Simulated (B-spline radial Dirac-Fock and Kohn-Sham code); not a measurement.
Level of theory: Dirac-Fock (average of configuration) total-energy differences with a finite nucleus, the Breit interaction including its frequency dependence, and self-energy and vacuum-polarisation corrections; an atomic code on a B-spline grid. Free neutral atoms.

Task: Order these X-ray lines by photon energy, lowest first.
A. Md Lβ15
B. Rn Lγ4
C. Po Lγ6
D. Np Lβ2
E. Fm Lβ15
F. Po Lβ6

Result: F (12814.7 eV), C (16204.4 eV), D (16834.5 eV), B (17925.6 eV), E (19795.0 eV), A (20245.7 eV).

Values without a named source are computed, but for edge energies of neutral atoms, which are taken from tables.
